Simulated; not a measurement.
Computed with an electronic-structure code on PBE0-D4/def2-TZVP structures; ΔE is electronic, products minus reactants. CCSD(T)/CBS is the MP2 limit (def2-TZVPP, def2-QZVPP) plus CCSD(T) − MP2 in def2-TZVPP, frozen cores. Each species was taken in one conformer, which may not be the lowest.

Reaction (formal exchange of groups at a B–C bond): `C#CBF` + `C=C(C)C=O` → `O=CBF` + `C#CC(=C)C`

```
             level  ΔE (eV)
SCS-MP2/def2-QZVPP     0.84
    CCSD/CBS(def2)     0.84
```

Task: What does CCSD(T)/CBS give? (Estimate.)

Result: The calculation gave: +0.85 eV. The listed levels differ from it by -0.01, -0.01 eV.

Largest T1 diagnostic among the species: 0.015.

Leaving LDA and LC-ωPBE aside and taking each functional with its dispersion term where it has one, the values, not all of them listed here, spread over 0.12 eV, from ωB97X-V to B97M-V. LDA lies +0.05 eV from PBE without D4.

CCSD(T)/CBS has its own doubt, a few kJ/mol and more with outer-core shells, so smaller differences from it don't rank the levels.

Wall-clock times of runs on species here: PBE0-D4/def2-TZVP vibrational analysis (4 runs), 32 s to 4.1 min each. They ran on 2 to 4 threads of various Arm Neoverse and Intel Xeon processors (where recorded). Some shared hosts; development build.
